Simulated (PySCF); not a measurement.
Calculation: PBE-D3(BJ)/def2-TZVP // r2SCAN-D4/def2-SVP (PySCF). All species are isolated molecules in the gas phase. One relaxed conformer stands for a flexible species; it need not be the lowest. 

Reference species: [Cd(Cl)2] (neutral, multiplicity 1).

```
Item                                                           Result
------------------------------------------------------------  -------
mean distance from the central atom to its bonded neighbours  2.276 Å
charge on the central atom (Mulliken)                          0.74 e
coordination number                                                 2
```

Changed species: [Cd(Cl)(N(CH3)2)] (Y = N(CH3)2; the reference has Y = Cl).

Question: Give the shifts of the mean distance from the central atom to its bonded neighbours, charge on the central atom (Mulliken) and coordination number.

Answer: the mean distance from the central atom to its bonded neighbours decreases by 0.127 Å, to 2.149 Å; the charge on the central atom (Mulliken) decreases by 0.13 e, to 0.61 e; the coordination number hardly moves.
